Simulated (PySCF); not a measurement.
C2H4Cl (SMILES [CH2]CCl), doublet, at a GFN2-xTB geometry; HF/6-31G*, IEF-PCM(water) (PySCF).

Input for PySCF:
```python
from pyscf import gto, scf, solvent

mol = gto.M(
    atom='''
C     0.18280234    0.89727093   -0.01314254
C     1.56614457    0.54964169   -0.02607444
Cl   -0.84113747   -0.71148995    0.01905025
H    -0.15549474    1.39958190    0.88815355
H    -0.17787732    1.37769136   -0.91768786
H     2.08091596    0.32944165    0.89042765
H     2.05811157    0.30713857   -0.94944568
''',
    basis='6-31g*',
    spin=1,
    verbose=4,
)

mf = scf.UHF(mol)
mf = mf.PCM()
mf.with_solvent.method = 'IEF-PCM'
mf.with_solvent.eps = 78.3553
mf.kernel()
```

Q: Write the output that PySCF gives for this input, abridged.

A: 
```
PySCF version 2.14.0

[INPUT] verbose = 4
[INPUT] num. atoms = 7
[INPUT] num. electrons = 33
[INPUT] charge = 0
[INPUT] spin (= nelec alpha-beta = 2S) = 1
[INPUT] symmetry False subgroup None
[INPUT] Mole.unit = angstrom
[INPUT] Symbol           X                Y                Z      unit          X                Y                Z       unit  Magmom
[INPUT]  1 C      0.182802340000   0.897270930000  -0.013142540000 AA    0.345446357530   1.695596317234  -0.024835801181 Bohr   0.0
[INPUT]  2 C      1.566144570000   0.549641690000  -0.026074440000 AA    2.959584308775   1.038672260743  -0.049273550451 Bohr   0.0
[INPUT]  3 Cl    -0.841137470000  -0.711489950000   0.019050250000 AA   -1.589519451410  -1.344521145880   0.035999755104 Bohr   0.0
[INPUT]  4 H     -0.155494740000   1.399581900000   0.888153550000 AA   -0.293842472410   2.644826479898   1.678366966060 Bohr   0.0
[INPUT]  5 H     -0.177877320000   1.377691360000  -0.917687860000 AA   -0.336139418572   2.603459354580  -1.734178723238 Bohr   0.0
[INPUT]  6 H      2.080915960000   0.329441650000   0.890427650000 AA    3.932361252636   0.622554492525   1.682664392240 Bohr   0.0
[INPUT]  7 H      2.058111570000   0.307138570000  -0.949445680000 AA    3.889267201099   0.580407779591  -1.794192305351 Bohr   0.0

nuclear repulsion = 93.6610760422832
number of shells = 28
number of NR pGTOs = 121
number of NR cGTOs = 54
basis = 6-31g*
ecp = {}

******** <class 'pyscf.solvent._attach_solvent.PCMUHF'> ********
method = PCMUHF
initial guess = minao
damping factor = 0
level_shift factor = 0
DIIS = <class 'pyscf.scf.diis.CDIIS'>
diis_start_cycle = 1
diis_space = 8
diis_damp = 0
SCF conv_tol = 1e-09
SCF conv_tol_grad = None
SCF max_cycles = 50
direct_scf = True
direct_scf_tol = 1e-13
number electrons alpha = 17  beta = 16
******** <class 'pyscf.solvent.pcm.PCM'> (In testing) ********

WARN: PCM is an experimental feature. It is still in testing.
Features and APIs may be changed in the future.

lebedev_order = 29 (302 grids per sphere)
eps = 78.3553
frozen = False
Set gradient conv threshold to 3.16228e-05
PCM E_diel = -0.000195203646673943
Solvent Energy = -0.000195203646673943
init E= -537.65243143522

PCM E_diel = -0.0149728691241968
Solvent Energy = -0.0149728691241968
cycle= 1 E= -537.437615668849  delta_E= 0.215  |g|= 0.276  |ddm|= 1.55
PCM E_diel = -0.00854483880455829
Solvent Energy = -0.00854483880455829
cycle= 2 E= -537.488930999204  delta_E= -0.0513  |g|= 0.125  |ddm|= 0.446
PCM E_diel = -0.00963014045143543
Solvent Energy = -0.00963014045143543
cycle= 3 E= -537.498800645407  delta_E= -0.00987  |g|= 0.0376  |ddm|= 0.135
PCM E_diel = -0.00908330432326833
Solvent Energy = -0.00908330432326833
cycle= 4 E= -537.50116000195  delta_E= -0.00236  |g|= 0.0149  |ddm|= 0.0945
PCM E_diel = -0.00881667661236783
Solvent Energy = -0.00881667661236783
cycle= 5 E= -537.501655842473  delta_E= -0.000496  |g|= 0.00692  |ddm|= 0.0476
PCM E_diel = -0.00865870727409686
Solvent Energy = -0.00865870727409686
cycle= 6 E= -537.501751084824  delta_E= -9.52e-05  |g|= 0.00245  |ddm|= 0.0238
PCM E_diel = -0.00860444992443415
Solvent Energy = -0.00860444992443415
cycle= 7 E= -537.501762494357  delta_E= -1.14e-05  |g|= 0.00106  |ddm|= 0.00676
PCM E_diel = -0.00858315525671124
Solvent Energy = -0.00858315525671124
cycle= 8 E= -537.501765250517  delta_E= -2.76e-06  |g|= 0.000428  |ddm|= 0.00361
PCM E_diel = -0.00858174501689084
Solvent Energy = -0.00858174501689084
cycle= 9 E= -537.501765787184  delta_E= -5.37e-07  |g|= 0.000204  |ddm|= 0.00172
PCM E_diel = -0.00858224561611339
Solvent Energy = -0.00858224561611339
cycle= 10 E= -537.501765925856  delta_E= -1.39e-07  |g|= 0.000107  |ddm|= 0.00087
PCM E_diel = -0.00858124927419495
Solvent Energy = -0.00858124927419495
cycle= 11 E= -537.501765974126  delta_E= -4.83e-08  |g|= 3.6e-05  |ddm|= 0.00066
PCM E_diel = -0.00857994766645786
Solvent Energy = -0.00857994766645786
cycle= 12 E= -537.501765978988  delta_E= -4.86e-09  |g|= 1.19e-05  |ddm|= 0.000203
PCM E_diel = -0.00857938817822497
Solvent Energy = -0.00857938817822497
cycle= 13 E= -537.501765979412  delta_E= -4.24e-10  |g|= 4.32e-06  |ddm|= 5.56e-05
PCM E_diel = -0.00857934958164621
Solvent Energy = -0.00857934958164621
Extra cycle  E= -537.501765979438  delta_E= -2.64e-11  |g|= 2.52e-06  |ddm|= 7.5e-06
converged SCF energy = -537.501765979438  <S^2> = 0.77197037  2S+1 = 2.021851
```
